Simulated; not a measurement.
Values are calculated unless marked as measured or tabulated.
Ionisation ladder of neptunium, from Np to Np21+. Each ion is in the ground configuration listed by NIST, and IE = E(next ion) - E(this ion). Level of theory: scalar-relativistic Kohn-Sham, SCAN, spin-polarised, spherical densities, finite nucleus; open shells are filled with parallel spins first (spin-orbit coupling, left out, can overturn this in heavy ions); meta-GGA in the generalised Kohn-Sham scheme; Fermi nuclear charge, rms radius 5.7436 fm (a radial shooting solver on a logarithmic mesh with Libxc functionals).

| species | configuration | E (hartree) | IE, Delta-SCF (eV) | -e(HOMO) (eV) | HOMO | <r> HOMO (bohr) | IE, NIST (eV) | kind | error (eV) |
|---|---|---|---|---|---|---|---|---|---|
| Np | [Rn] 5f4 6d1 7s2 | -28752.7269 | 5.640 | 2.886 | 6d up | 3.05 | 6.266 | exp. | -0.626 |
| Np+ | [Rn] 5f4 6d1 7s1 | -28752.5196 | 10.351 | 8.726 | 6d up | 2.83 | 11.5 | semi-emp. | -1.149 |
| Np2+ | [Rn] 5f5 | -28752.1392 | 21.478 | 15.184 | 5f up | 1.43 | 19.7 | semi-emp. | +1.778 |
| Np3+ | [Rn] 5f4 | -28751.3499 | 35.036 | 27.969 | 5f up | 1.34 | 33.8 | semi-emp. | +1.236 |
| Np4+ | [Rn] 5f3 | -28750.0624 | 49.867 | 42.210 | 5f up | 1.27 | 48 | theory | +1.867 |
| Np5+ | [Rn] 5f2 | -28748.2298 | 65.764 | 57.591 | 5f up | 1.21 | 65 | theory | +0.764 |
| Np6+ | [Rn] 5f1 | -28745.8130 | 94.662 | 73.999 | 5f up | 1.17 | 92 | theory | +2.662 |
| Np7+ | [Hg] 5f1 6p5 | -28742.3343 | 107.50 | 89.396 | 5f up | 1.15 | 107 | theory | +0.5 |
| Np8+ | [Hg] 5f1 6p4 | -28738.3837 | 120.63 | 105.26 | 5f up | 1.13 | 121 | theory | -0.4 |
| Np9+ | [Hg] 5f1 6p3 | -28733.9507 | 139.71 | 121.57 | 5f up | 1.11 | 136 | theory | +3.7 |
| Np10+ | [Hg] 5f1 6p2 | -28728.8166 | 147.81 | 138.10 | 5f up | 1.09 | 151 | theory | -3.2 |
| Np11+ | [Hg] 6p2 | -28723.3848 | 170.63 | 163.67 | 6p up | 1.46 | 179 | theory | -8.4 |
| Np12+ | [Hg] 6p1 | -28717.1142 | 185.05 | 177.93 | 6p up | 1.44 | 196 | theory | -11.0 |
| Np13+ | [Hg] | -28710.3138 | 236.53 | 229.12 | 6s | 1.26 | 233 | theory | +3.5 |
| Np14+ | [Xe] 4f14 5d10 6s1 | -28701.6215 | 255.25 | 247.68 | 6s up | 1.25 | 252 | theory | +3.2 |
| Np15+ | [Xe] 4f14 5d10 | -28692.2414 | 361.41 | 348.63 | 5d | 0.816 | 355 | theory | +6.4 |
| Np16+ | [Xe] 4f14 5d9 | -28678.9600 | 387.63 | 374.72 | 5d down | 0.807 | 382 | theory | +5.6 |
| Np17+ | [Xe] 4f14 5d8 | -28664.7147 | 414.18 | 401.12 | 5d down | 0.798 | 408 | theory | +6.2 |
| Np18+ | [Xe] 4f14 5d7 | -28649.4940 | 440.96 | 427.82 | 5d down | 0.789 | 438 | theory | +3.0 |
| Np19+ | [Xe] 4f14 5d6 | -28633.2890 | 467.92 | 454.75 | 5d down | 0.781 | 466 | theory | +1.9 |
| Np20+ | [Xe] 4f14 5d5 | -28616.0934 | 505.53 | 491.72 | 5d up | 0.773 | 495 | theory | +10.5 |
| Np21+ | [Xe] 4f14 5d4 | -28597.5154 | 534.03 | 520.09 | 5d up | 0.765 | 535 | theory | -1.0 |

Reference values: NIST Atomic Spectra Database (exp. = measured, semi-emp. = semi-empirical, theory = theoretical value adopted there). The ionisation energy per charge of the ion left behind rises most, in proportion, at Np2+ ([Rn] 5f5), from 5.176 to 7.159 eV. Against the entries that are not theoretical the mean signed error is -1.8 % and the largest -10.0 %. Open shells are spherical and high-spin; term and fine-structure splittings are not resolved. Spin-orbit splitting is averaged out at the scalar-relativistic level.

Run times: 23 timed runs behind this took 0.27 to 2 s of wall time each (median 0.32 s), on one thread (processor not recorded).
